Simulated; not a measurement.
Isomer energy: PBE against PBE0 for 6 period-4 main-group species (kcal/mol; each level at its own relaxed geometries; where no basis is named, def2-TZVP; DFT functionals carry a dispersion term only where D3 is named).

| species | quantity | PBE |
|---|---|---|
| C2H6Ge (SMILES C=[CH][GeH3]), singlet | C[CH]=[GeH2] (Cs) above C=[CH][GeH3] (Cs) | 12.4 |
| CH4Ga2, singlet | bonds 2 C–Ga, 1 C–H, 1 Ga–Ga, 4 Ga–H (C2v) above [Ga][CH2][GaH2] (Cs) | 23.7 |
| C2H6GaN (SMILES C/N=[CH]\[GaH2]), singlet | [H][Ga]1[CH2][N]1C (Cs) above C[N][CH][GaH2] (Cs) | 7.8 |
| Ge2H2O2, singlet | [O]=[Ge]1[O][GeH2]1 (Cs) above bonds 2 Ge–H, 4 Ge–O (C2v) | 57.6 |
| ClGe2H3, singlet | [Cl][GeH2][GeH] (Cs) above [Cl][Ge][GeH3] (Cs) | 12.8 |
| CH6GaN, singlet | N[CH2][GaH2] (C1) above [CH3][GaH][NH2] (Cs) | 35.1 |

Q: Predict the sign and size of the difference between PBE and PBE0 for these rows.

A: Over these rows PBE lies above PBE0 in 1 and below it in 4. Mean signed difference -1.60 kcal/mol (median -0.89), mean absolute 2.06 kcal/mol. Range: -7.0 (Ge2H2O2, singlet) to +1.4 (ClGe2H3, singlet); nearest: CH6GaN, singlet.

```json
[
 {"species": "C2H6Ge (SMILES C=[CH][GeH3]), singlet", "quantity": "C[CH]=[GeH2] (Cs) above C=[CH][GeH3] (Cs)", "PBE": "12.4", "PBE0": "14.5", "PBE − PBE0": "-2.1"},
 {"species": "CH4Ga2, singlet", "quantity": "bonds 2 C–Ga, 1 C–H, 1 Ga–Ga, 4 Ga–H (C2v) above [Ga][CH2][GaH2] (Cs)", "PBE": "23.7", "PBE0": "25.0", "PBE − PBE0": "-1.2"},
 {"species": "C2H6GaN (SMILES C/N=[CH]\\[GaH2]), singlet", "quantity": "[H][Ga]1[CH2][N]1C (Cs) above C[N][CH][GaH2] (Cs)", "PBE": "7.8", "PBE0": "8.4", "PBE − PBE0": "-0.6"},
 {"species": "Ge2H2O2, singlet", "quantity": "[O]=[Ge]1[O][GeH2]1 (Cs) above bonds 2 Ge–H, 4 Ge–O (C2v)", "PBE": "57.6", "PBE0": "64.6", "PBE − PBE0": "-7.0"},
 {"species": "ClGe2H3, singlet", "quantity": "[Cl][GeH2][GeH] (Cs) above [Cl][Ge][GeH3] (Cs)", "PBE": "12.8", "PBE0": "11.5", "PBE − PBE0": "+1.4"},
 {"species": "CH6GaN, singlet", "quantity": "N[CH2][GaH2] (C1) above [CH3][GaH][NH2] (Cs)", "PBE": "35.1", "PBE0": "35.1", "PBE − PBE0": "0.0"}
]
```

Energies are electronic, between relaxed structures, without zero-point terms. PBE0 is itself an approximate functional, so these are differences between two approximations. How the rows were picked: each rests on the lowest structure that PBE0 found for a species, and only if it has the bonds drawn (isomer and cluster sets apart). 85 such values of this class stand on points that pass the checks (modes over 15 cm⁻¹, clear bonding, no singlet with degenerate open orbitals and, where defined, T1 under 0.022 for singlets or 0.03 for open shells and <S²> within 0.1 of the pure value); species with a large T1 in CCSD(T) are not taken. For 66 of them PBE reaches like points (same bonds, angles within 12°, torsions within 30°, angle sums at three-coordinate atoms within 8°) that pass too; the other 19 are left out, so the spread may be understated. These 6, one a species, are a random draw from those not tabulated elsewhere. Differences are taken before rounding.

C2H6GaN (SMILES C/N=[CH]\[GaH2]), singlet: The multiplicity was held at 1; other spin states were not compared, and one may lie lower.
